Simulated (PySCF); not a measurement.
C₅H₁₀GeO.
SMILES: `C=CC/C=C/[O][GeH3]`

A linear-response calculation (PySCF, def2-SVPD basis, gas phase, vertical, core orbitals frozen in the response) gave these numbers; the functional is withheld.

Orbital energies (eV): HOMO-3 -10.99, HOMO-2 -10.37, HOMO-1 -8.82, HOMO -7.69, LUMO 0.74, LUMO+1 0.99, LUMO+2 1.39.

```
state  E (eV)       f  main configurations (H = HOMO, L = LUMO)
   S1    5.66  0.0002                    H→L (49%), H→L+1 (43%)
   S2    5.99   0.017       H→L+1 (47%), H→L (35%), H→L+2 (11%)
   S3    6.32   0.033                               H→L+2 (85%)
   S4    6.61   0.262                  H→L+3 (59%), H→L+5 (28%)
   S5    6.74   0.044                               H→L+4 (88%)
   S6    7.05   0.017      H→L+5 (49%), H→L+3 (24%), H→L+9 (9%)
```

Triplets, Tamm–Dancoff:

| state | E (eV) | λ (nm) | main configurations (H = HOMO, L = LUMO) |
| --- | --- | --- | --- |
| T1 | 4.21 | 294.7 | H→L+5 (45%), H→L+3 (34%) |
| T2 | 4.38 | 282.8 | H-1→L+2 (72%), H-1→L+4 (13%) |
| T3 | 5.48 | 226.4 | H→L (50%), H→L+1 (38%) |
| T4 | 5.92 | 209.5 | H→L+1 (48%), H→L (31%), H→L+2 (11%) |

Vertical ionisation energy by ΔSCF with the same functional: 8.36 eV. Mean static polarisability: 96.7 au.

Problem. Which of these was used?
A. HF
B. CAM-B3LYP
C. PBE
D. PBE0

Solution. B. CAM-B3LYP is range-separated, 19% exact exchange at short range and 65% at long range (ω = 0.33 bohr⁻¹). In this run −ε(HOMO) = 7.69 eV differs from the ΔSCF value by -0.67 eV, and S1 differs from the orbital gap of 8.43 eV by -2.77 eV. The ratio −ε(HOMO)/IP is 0.92. Usual ranges for neutral molecules in this basis: 0.85 to 0.93 with CAM-B3LYP, 0.5 to 0.7 with PBE, 0.7 to 0.83 with PBE0; with Hartree–Fock the ratio is 1 or more (Koopmans' value less the relaxation energy is the ΔSCF value). The other options: PBE, a GGA without exact exchange; HF, time-dependent Hartree–Fock, 100% exact exchange; PBE0, a global hybrid with 25% exact exchange.

Method: PySCF 2.14.0, density-fitted response routines, TDDFT CAM-B3LYP/def2-SVPD, vertical, gas phase, core orbitals frozen in the response. The structure is a single PBE0-D3(BJ)/def2-SVP conformer in the gas phase; no vibrational or solvent corrections. The CAM-B3LYP/def2-SVPD calculation is non-relativistic and has no spin–orbit coupling, an omission that weighs most on germanium.

On one thread of an Arm Neoverse V1, shared host with 32 logical CPUs at a one-minute load of 8.8, this took 4.2 min of wall time and 1.4 GiB of memory at its peak.

The values belong to the conformer `[CH2:1]=[CH:2][CH2:3]/[CH:4]=[CH:5]/[O:6][GeH3:7]`: C1–C2–C3–C4 120°, C2–C3–C4–C5 -21°, C4–C5–O6–Ge7 0°.
